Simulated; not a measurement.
Species: [Ta6Cl12(H2O)6]2+, charge 2, multiplicity 1, gas phase. Level: B3LYP-D3(BJ)/def2-SVPD // PBE-D3(BJ)/def2-SVP. B3LYP has the VWN-RPA correlation part, as in Gaussian. The multiplicity was assumed; other spin states weren't computed. def2 core potentials replace the inner electrons of Ta. 1 Ha = 27.2114 eV.

| state (all at the geometry of the parent) | total energy (Ha) |
|---|---|
| parent, N electrons | -6322.25854 |
| N − 1 electrons | -6321.82325 |
| N + 1 electrons | -6322.51768 |

Work out the vertical ionisation energy, the vertical electron affinity, and from them the chemical potential μ = −(IE + EA)/2, the hardness η = IE − EA and the electrophilicity μ²/(2η).

IE = E(N − 1) − E(N) = 0.43529 Ha = 11.84 eV. EA = E(N) − E(N + 1) = 0.25914 Ha = 7.05 eV. Both are measured against an electron at rest far away. Fundamental gap IE − EA = 4.79 eV. μ = −(11.84 + 7.05)/2 = -9.45 eV. η = 4.79 eV. μ²/(2η) = 9.32 eV.
